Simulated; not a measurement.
Computed with an electronic-structure code on PBE0-D4/def2-TZVP structures; ΔE is electronic, products minus reactants. CCSD(T)/CBS adds triple-zeta CCSD(T) − MP2 to the extrapolated MP2 energy (def2 sets, frozen cores). Functionals use def2-TZVPP. B3LYP here is the variant with VWN-RPA as its local correlation; programs differ in this. Each species was taken in one conformer, which may not be the lowest.

Reaction (isomerisation): `[SiH3][Al]1[CH2]C[O]1` → `C=[C]([AlH2])[SiH2]O`

(1) Is it downhill or uphill in electronic energy at CCSD(T)/CBS, and by how much? (Best estimate.)

(2) What do these levels give: PBE-D4, r2SCAN-D4, B3LYP-D4, ωB97X-V, B2PLYP, r2SCAN, HF/def2-TZVPP, SCS-MP2/def2-TZVPP, CCSD/def2-TZVPP, CCSD(T)/def2-TZVPP, SCS-MP2/def2-QZVPP, HF/CBS(def2)? (Estimate.)

Largest T1 diagnostic among the species: 0.014.

Results:

(1) The program gave: Downhill: ΔE = -4.7 kJ/mol.

(2) Computed: PBE-D4 30.2, r2SCAN-D4 15.9, B3LYP-D4 -5.3, ωB97X-V 12.1, B2PLYP -2.3, r2SCAN 16.9, HF/def2-TZVPP -36.2, SCS-MP2/def2-TZVPP -10.1, CCSD/def2-TZVPP -2.4, CCSD(T)/def2-TZVPP -0.2, SCS-MP2/def2-QZVPP -13.4, HF/CBS(def2) -37.7 kJ/mol.

From PBE to PBE0 (25 % exact exchange), in def2-TZVPP and without D4, ΔE moves by −6.0 kJ/mol. The D4 term adds −6.5 kJ/mol with B3LYP and −3.5 kJ/mol with PBE0; it sums over pairs of atoms, weighted by their polarisabilities, and B3LYP, whose exchange is more repulsive, gets the larger term. In def2-TZVPP, CCSD(T) changes the Hartree–Fock value by +36.0 kJ/mol (the triples alone add +2.2 kJ/mol) and MP2 changes it by +31.4 kJ/mol.

Wall-clock times of runs on species here (12 atoms): PBE-D4/def2-TZVPP single point (2 runs), 3 s each; B3LYP-D4/def2-TZVPP single point (2 runs), 5.5 to 6 s each; MP2/def2-QZVPP single point (2 runs), 25 to 28 s each; PBE0-D4/def2-TZVP vibrational analysis, 2.9 min. They ran on 4 threads of Arm Neoverse V1 (where recorded). Some hosts were shared, so the times are rough. The program was a development build.
